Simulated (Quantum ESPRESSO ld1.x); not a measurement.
ld1.x (Quantum ESPRESSO 7.5) input

```
 &input
    atom='Fm',
    iswitch=1,
    rel=2,
    dft='PBESOL',
    config='[Kr] 4d10 4f14 5s1',
    rel_dist='average',
    verbosity='high',
    lsmall=.true.,
    prefix='ld1',
    max_out_wfc=37,
    file_charge='ld1.rho',
 /
```

Command: `OMP_NUM_THREADS=1 ld1.x < ld1.in > ld1.out`

It prints (banner and zero overlaps left out):

```
     Program LD1 v.7.5 starts

     --------------------------- All-electron run ----------------------------

     dirac relativistic calculation

     atomic number is100.00
     dft =PBESOL   lsd =0 sic =0 latt =0  beta=0.20 tr2=1.0E-14
     Exchange-correlation= PBESOL
                           (   1   4  10   8   0   0   0)
     mesh =2153 r(mesh) = 100.56757 a.u. xmin = -8.00 dx = 0.00800
     1 Ry =  13.60569312 eV, c = 137.03599908

     n l j   nl                  e(Ry)          e(Ha)          e(eV)
     Spin orbit split results
     1 0 0.5 1S 1( 2.00)  -10576.989392242   -5288.494696121-143907.2718360
     2 0 0.5 2S 1( 2.00)   -2121.069228175   -1060.534614087 -28858.6170112
     2 1 0.5 2P 1( 2.00)   -2053.182162769   -1026.591081384 -27934.9664322
     2 1 1.5 2P 1( 4.00)   -1622.487098363    -811.243549181 -22075.0615563
     3 0 0.5 3S 1( 2.00)    -620.485242161    -310.242621081  -8442.1317922
     3 1 0.5 3P 1( 2.00)    -589.928562421    -294.964281210  -8026.3869848
     3 1 1.5 3P 1( 4.00)    -488.047514079    -244.023757039  -6640.2247060
     4 0 0.5 4S 1( 2.00)    -232.895921019    -116.447960510  -3168.7104310
     4 1 0.5 4P 1( 2.00)    -218.810745492    -109.405372746  -2977.0718552
     4 1 1.5 4P 1( 4.00)    -190.314978409     -95.157489205  -2589.3671929
     3 2 1.5 3D 1( 4.00)    -441.926552726    -220.963276363  -6012.7170593
     3 2 2.5 3D 1( 6.00)    -422.322329017    -211.161164509  -5745.9880076
     4 2 1.5 4D 1( 4.00)    -168.625129634     -84.312564817  -2294.2617666
     4 2 2.5 4D 1( 6.00)    -163.461483436     -81.730741718  -2224.0067811
     4 3 2.5 4F 1( 6.00)    -135.077851771     -67.538925886  -1837.8277989
     4 3 3.5 4F 1( 8.00)    -133.589913338     -66.794956669  -1817.5833652
     5 0 0.5 5S 1( 1.00)    -116.660065196     -58.330032598  -1587.2410468
     Averaged results
     1 0     1S 1( 2.00)  -10576.989392242   -5288.494696121-143907.2718360
     2 0     2S 1( 2.00)   -2121.069228175   -1060.534614087 -28858.6170112
     2 1     2P 1( 6.00)   -1766.052119831    -883.026059916 -24028.3631816
     3 0     3S 1( 2.00)    -620.485242161    -310.242621081  -8442.1317922
     3 1     3P 1( 6.00)    -522.007863526    -261.003931763  -7102.2787989
     4 0     4S 1( 2.00)    -232.895921019    -116.447960510  -3168.7104310
     4 1     4P 1( 6.00)    -199.813567437     -99.906783718  -2718.6020804
     3 2     3D 1(10.00)    -430.164018500    -215.082009250  -5852.6796283
     4 2     4D 1(10.00)    -165.526941915     -82.763470957  -2252.1087753
     4 3     4F 1(14.00)    -134.227601238     -67.113800619  -1826.2595511
     5 0     5S 1( 1.00)    -116.660065196     -58.330032598  -1587.2410468

     final scf error:  1.1E-15 reached in  26 iterations

     Etot =  -68270.228221 Ry,  -34135.114110 Ha, -928863.774609 eV

     Ekin =   88891.097310 Ry,   44445.548655 Ha, 1209424.991364 eV
     Encl = -174766.668033 Ry,  -87383.334016 Ha,-2377821.653379 eV
     Eh   =   18603.218205 Ry,    9301.609103 Ha,  253109.677998 eV
     Exc  =    -997.875703 Ry,    -498.937852 Ha,  -13576.790592 eV

     normalization and overlap integrals

     s(1S/1S) =  1.000000  <r> =   0.0120  <r2> =    0.0002  r(max) =   0.0069
     LC norm =  0.84395315 + SC norm =  0.15604685 =  1.00000000
     s(2S/2S) =  1.000000  <r> =   0.0494  <r2> =    0.0030  r(max) =   0.0422
     LC norm =  0.96256907 + SC norm =  0.03743093 =  1.00000000
     s(2P/2P) =  1.000000  <r> =   0.0395  <r2> =    0.0020  r(max) =   0.0302
     LC norm =  0.96245373 + SC norm =  0.03754627 =  1.00000000
     s(2P/2P) =  1.000000  <r> =   0.0509  <r2> =    0.0032  r(max) =   0.0396
     LC norm =  0.96948580 + SC norm =  0.03051420 =  1.00000000
     s(3S/3S) =  1.000000  <r> =   0.1290  <r2> =    0.0192  r(max) =   0.1204
     LC norm =  0.98696530 + SC norm =  0.01303470 =  1.00000000
     s(3P/3P) =  1.000000  <r> =   0.1205  <r2> =    0.0171  r(max) =   0.1111
     LC norm =  0.98701393 + SC norm =  0.01298607 =  1.00000000
     s(3P/3P) =  1.000000  <r> =   0.1408  <r2> =    0.0231  r(max) =   0.1304
     LC norm =  0.98909138 + SC norm =  0.01090862 =  1.00000000
     s(4S/4S) =  1.000000  <r> =   0.2757  <r2> =    0.0859  r(max) =   0.2658
     LC norm =  0.99500716 + SC norm =  0.00499284 =  1.00000000
     s(4P/4P) =  1.000000  <r> =   0.2724  <r2> =    0.0846  r(max) =   0.2615
     LC norm =  0.99511008 + SC norm =  0.00488992 =  1.00000000
     s(4P/4P) =  1.000000  <r> =   0.3090  <r2> =    0.1083  r(max) =   0.2973
     LC norm =  0.99588298 + SC norm =  0.00411702 =  1.00000000
     s(3D/3D) =  1.000000  <r> =   0.1207  <r2> =    0.0171  r(max) =   0.1001
     LC norm =  0.98919349 + SC norm =  0.01080651 =  1.00000000
     s(3D/3D) =  1.000000  <r> =   0.1265  <r2> =    0.0187  r(max) =   0.1051
     LC norm =  0.98967995 + SC norm =  0.01032005 =  1.00000000
     s(4D/4D) =  1.000000  <r> =   0.3008  <r2> =    0.1039  r(max) =   0.2833
     LC norm =  0.99608419 + SC norm =  0.00391581 =  1.00000000
     s(4D/4D) =  1.000000  <r> =   0.3109  <r2> =    0.1108  r(max) =   0.2925
     LC norm =  0.99625763 + SC norm =  0.00374237 =  1.00000000
     s(4F/4F) =  1.000000  <r> =   0.2893  <r2> =    0.0963  r(max) =   0.2414
     LC norm =  0.99657830 + SC norm =  0.00342170 =  1.00000000
     s(4F/4F) =  1.000000  <r> =   0.2940  <r2> =    0.0992  r(max) =   0.2453
     LC norm =  0.99664949 + SC norm =  0.00335051 =  1.00000000
     s(5S/5S) =  1.000000  <r> =   0.5173  <r2> =    0.2986  r(max) =   0.5162
     LC norm =  0.99785592 + SC norm =  0.00214408 =  1.00000000

     LC charge = 60.09124324 + SC charge =  0.90875676 = 61.00000000

     ------------------------ End of All-electron run ------------------------
```

Run on one thread of a shared host, so times are rough (Intel(R) Xeon(R) Processor @ 2.60GHz): 0.68 s of CPU time, 0.72 s wall, 26 iterations on 2153 mesh points.
